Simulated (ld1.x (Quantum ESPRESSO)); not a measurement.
# Building the PAW potential for iron (Fe) (PBEsol, scalar-relativistic).

Input for ld1.x (Quantum ESPRESSO) 7.5:

```
&input
   title='Fe', zed=26., rel=1, dft='PBESOL', iswitch=3,
   config='[Ar] 3d6 4s2 4p0',
   nld=3, rlderiv=2.15, eminld=-6.0, emaxld=5.0, deld=0.02
 /
 &inputp
   pseudotype=3, lpaw=.true., tm=.true., lloc=-1, rcloc=1.15,
   nlcc=.true., new_core_ps=.true., rcore=0.60,
   which_augfun='PSQ', rmatch_augfun=1.20,
   file_pseudopw='Fe.UPF', file_wfcaegen='ae.wfc', file_wfcncgen='nc.wfc', file_beta='beta', file_chi='chi', file_wfcusgen='us.wfc'
 /
6
4S  1  0   2.00   0.00  1.10  1.10  0.0
4S  1  0   0.00   0.45  1.10  1.10  0.0
3P  2  1   6.00   0.00  1.20  1.25  0.0
4P  3  1   0.00   0.00  1.20  1.25  0.0
3D  3  2   6.00   0.00  1.40  1.95  0.0
3D  3  2   0.00   0.40  1.40  1.95  0.0
 &test
   configts(1)='3p6 3d6 4s2 4p0'
 /
```

Command:

```bash
ld1.x < Fe.in > Fe.out
```

Output (shortened: banner, matrices, multipoles, cross overlaps and the repeated all-electron block are left out):

```
[... start of the log left out ...]
     normalization and overlap integrals

     s(1S/1S) =  1.000000  <r> =   0.0585  <r2> =    0.0046  r(max) =   0.0385
     s(2S/2S) =  1.000000  <r> =   0.2672  <r2> =    0.0843  r(max) =   0.2213
     s(2P/2P) =  1.000000  <r> =   0.2357  <r2> =    0.0683  r(max) =   0.1790
     s(3S/3S) =  1.000000  <r> =   0.8113  <r2> =    0.7603  r(max) =   0.6990
     s(3P/3P) =  1.000000  <r> =   0.8582  <r2> =    0.8698  r(max) =   0.7167
     s(3D/3D) =  1.000000  <r> =   1.1413  <r2> =    1.7660  r(max) =   0.7078
     s(4S/4S) =  1.000000  <r> =   2.9755  <r2> =   10.3099  r(max) =   2.4095
     s(4P/4P) =  1.000000  <r> =   4.4149  <r2> =   23.5862  r(max) =   3.2933

     ------------------------ End of All-electron run ------------------------

     --------------------- Generating PAW atomic setup --------------------

      Generating local potential from pseudized AE potential:
      Matching radius rcloc =   1.1500

      Local pseudo, rcloc= 1.152 Estimated cut-off energy=    18.68 Ry

      Computing core charge for nlcc:

       r > 0.60 : true rho core
      Core charge pseudized with two Bessel functions
      Integrated core pseudo-charge :   3.46
      Wfc-us  3P rcutus= 1.242  Estimated cut-off energy=    53.49 Ry
      Wfc-us  4P rcutus= 1.242  Estimated cut-off energy=    93.76 Ry
      Wfc-us  3D rcutus= 1.948  Estimated cut-off energy=    30.95 Ry
      Wfc-us  3D rcutus= 1.948  Estimated cut-off energy=    54.36 Ry

 %%%%%%%%%%%%%%%%%%%%%%%%%%%%%%%%%%%%%%%%%%%%%%%%%%%%%%%%%%%%%%%%%%%%%%%%%%%%%%
     Error in routine invmat (1):
     error in DGETRF
 %%%%%%%%%%%%%%%%%%%%%%%%%%%%%%%%%%%%%%%%%%%%%%%%%%%%%%%%%%%%%%%%%%%%%%%%%%%%%%

     stopping ...
```

The run stopped because a PAW channel has rcut = rcutus, so it is not pseudised and its block of the matrix B = ⟨φ|χ⟩ is zero.

The run took about 0.12 s on one core of a shared server CPU.
